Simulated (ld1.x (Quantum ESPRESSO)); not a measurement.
**Scattering properties, TM potential for Fm**

fermium, norm-conserving Troullier–Martins (Kleinman–Bylander form), made with ld1.x (Quantum ESPRESSO) 7.5 (PBE, fully relativistic). Core [Xe] 4f14 5d10, reference 5f12 6s2 6p6 6d0 7s0 7p0 (charge +2). Waves: 6s (bound): rc 1.60 bohr; 6d (bound, empty): rc 3.05 bohr; 5f (bound): rc 0.95 bohr; 6p (bound): rc 2.20 bohr. Local part: the p channel. Core correction: Bessel-smoothed model core inside 0.60 bohr.

Open shells are filled in proportion to 2j + 1 (rel_dist='average').

The phase is arctan(r·u′/u) with u = r·R(r), unwrapped; energies in Ry, scanned from -8 to 5 Ry. A pole is an energy at which the radial function vanishes at the test radius. The pseudo phase is shifted by a multiple of π to meet the all-electron one at the reference energy, and phase errors are pseudo minus all-electron; the curves can meet again beyond the range given. Levels narrower than the energy grid can be missing from the lists of poles. n/a: not evaluated, since a narrow level or a reset projector energy made the automatic matching unsafe.

```tsv
channel	radius (bohr)	reference energy (Ry)	poles, all-electron	poles, pseudo	unbroken range about the reference energy with phases within 0.05 rad	phase error 1 Ry above the reference energy (rad)
s	3.28	-5.47	0.19	-0.65, 2.18	n/a	n/a
p1/2	3.28	-3.75	-3.72, 1.10	-2.91, 1.33	not even at the reference energy	-3.038
p3/2	3.28	-2.67	-2.58, 2.00	-2.91, 1.33	not even at the reference energy	-0.052
d3/2	3.28	-0.99	-0.50, 3.98	-0.50, 3.68	below 1.0	-0.003
d5/2	3.28	-0.94	-0.36, 4.21	-0.37, 3.80	below 1.0	-0.003
f5/2	3.28	-1.51	-1.48, 2.10	-1.48, 2.12	not even at the reference energy	-0.002
f7/2	3.28	-1.37	-1.33, 2.16	-1.33, 2.17	below 3.8	-0.003
```

A Bessel basis up to 400 Ry misses an occupied level by 1.23 Ry, so cutoffs and ghosts were not judged. The potential misses its own reference levels by up to 10.7 eV, so it is not fit for use.

Phases in the p3/2 channel:

```csv
E (Ry),all-electron,pseudo
-8.00,1.452,1.452
-7.52,1.447,1.447
-7.04,1.442,1.442
-6.56,1.436,1.436
-6.08,1.429,1.429
-5.60,1.421,1.420
-5.12,1.410,1.410
-4.64,1.397,1.397
-4.16,1.380,1.379
-3.68,1.353,1.348
-3.20,1.294,1.228
-2.72,-0.785,-1.718
-2.24,-1.747,-1.808
-1.76,-1.834,-1.884
-1.28,-1.937,-2.019
-0.80,-2.155,-2.408
-0.32,-2.910,-3.724
0.16,-4.105,-4.399
0.64,-4.465,-4.590
1.12,-4.598,-4.683
1.60,-4.670,-4.746
2.08,-4.720,-4.803
2.56,-4.762,-4.875
3.04,-4.805,-5.002
3.52,-4.857,-5.412
4.00,-4.937,-7.031
4.48,-5.109,-7.562
4.96,-5.770,-7.701
```

Timing: the calculation behind this took 3.5 s of wall time on one thread (processor not recorded).
